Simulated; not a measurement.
A nudged elastic band was laid between two geometries of Cl$_{2}$GaH$_{4}$NO (9 atoms, charge 0, multiplicity 1).

Theory: RKS PBE-D4/def2-SVP.

```json
{
  "movable images": "5",
  "climbing image": "yes",
  "spring": "5.0 eV/Å²",
  "optimiser": "quadratic models (default)",
  "start path": "through a guess of the saddle point",
  "force threshold": "0.05 eV/Å",
  "iteration limit": "60",
  "end points": "relaxed"
}
```

First end point:

```xyz
9
Properties=species:S:1:pos:R:3
Ga -0.035 0.124 0.244
N -0.065 0.025 2.132
H -0.733 -0.663 2.504
H 0.846 -0.174 2.563
Cl 1.837 0.122 -0.838
Cl -1.864 -0.495 -0.770
O -0.520 2.142 0.645
H -1.449 2.299 0.378
H -0.552 1.801 1.596
```

Last end point:

```xyz
9
Properties=species:S:1:pos:R:3
Ga -0.311 0.557 0.099
N -0.088 0.119 2.116
H -0.722 -0.639 2.405
H 0.881 -0.151 2.334
Cl 1.711 0.201 -0.658
Cl -1.818 -0.908 -0.511
O -0.835 2.265 0.422
H -1.029 2.764 -0.391
H -0.326 0.974 2.639
```

Question: Which bonds break or form, and what moves?

Answer: Bonds broken: O7–H9. Bonds formed: N2–H9.

Question: Give the energies along the band, and the barrier.

Answer: The run converged. The highest image is number 1 of 0 to 6, 1.8 kcal/mol above the first end and 17.1 kcal/mol above the last; the last end lies 15.3 kcal/mol below the first. A vibrational analysis at the climbing image gives one clearly imaginary mode, 727i cm⁻¹: a first-order saddle point. The orbitals stay closed-shell, which can raise the energy where a bond breaks towards radicals; this wasn't checked here.

```
image  path coordinate (Å)  energy (kcal/mol)  O7–H9 (Å)  N2–H9 (Å)
    0                 0.00                0.0       1.01       1.92
    1                 0.55                1.8       1.17       1.41
    2                 0.95               -5.9       1.58       1.11
    3                 1.34              -11.6       1.96       1.04
    4                 1.73              -13.8       2.23       1.03
    5                 2.13              -14.9       2.44       1.03
    6                 2.52              -15.3       2.62       1.03
```

Question: What is the geometry of the highest image?

Answer: 
```xyz
9
Properties=species:S:1:pos:R:3
Ga -0.076 0.213 0.113
N -0.099 0.125 2.069
H -0.803 -0.495 2.488
H 0.799 -0.035 2.543
Cl 1.849 0.110 -0.859
Cl -1.839 -0.632 -0.832
O -0.502 2.081 0.716
H -1.413 2.373 0.517
H -0.452 1.441 1.699
```

Question: What are the harmonic wavenumbers there?

Answer: 727i, 115, 121, 127, 156, 349, 358, 408, 435, 510, 574, 691, 723, 746, 803, 1467, 1503, 1797, 3437, 3535, 3717 cm⁻¹.

Run time: 73 s on 4 threads of Arm Neoverse V2, on a shared host, peak memory 0.18 GiB.
